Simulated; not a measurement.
`P[SiH2][SeH]` + `C#C[SiH2][SiH2]C` → `C[SiH2][SiH2][SeH]` + `C#C[SiH2]P`  (redistribution)

Program: an electronic-structure code. Geometries: PBE0-D4/def2-TZVP. ΔE: electronic, gas phase. CCSD(T)/CBS adds triple-zeta CCSD(T) − MP2 to the extrapolated MP2 energy (def2 sets, frozen cores). DFT in def2-TZVPP. For Se outer-core shells are correlated without core-valence functions, which leaves a few kJ/mol of doubt a bond. Scalar relativity is left out up to krypton. One conformer a species, not always the lowest.

| level | ΔE (kcal/mol) |
| --- | --- |
| ωB97M-V | -0.3 |
| r2SCAN | -0.2 |
| MP2/def2-TZVPP | -0.4 |
| CCSD(T)/def2-TZVPP | -0.4 |

Q: What does CCSD(T)/CBS give? (Estimate.)

A: Computed: -0.3 kcal/mol. The listed levels differ from it by 0.0, 0.1, -0.1, -0.1 kcal/mol.

Largest T1 diagnostic among the species: 0.014.

CCSD(T)/CBS has its own doubt, a few kJ/mol and more with outer-core shells, so smaller differences from it don't rank the levels.

Wall times of runs on species here: PBE0-D4/def2-TZVP vibrational analysis (2 runs), 2.6 to 2.7 min each. They ran on 2 threads of Arm Neoverse V1. Shared hosts; development build.
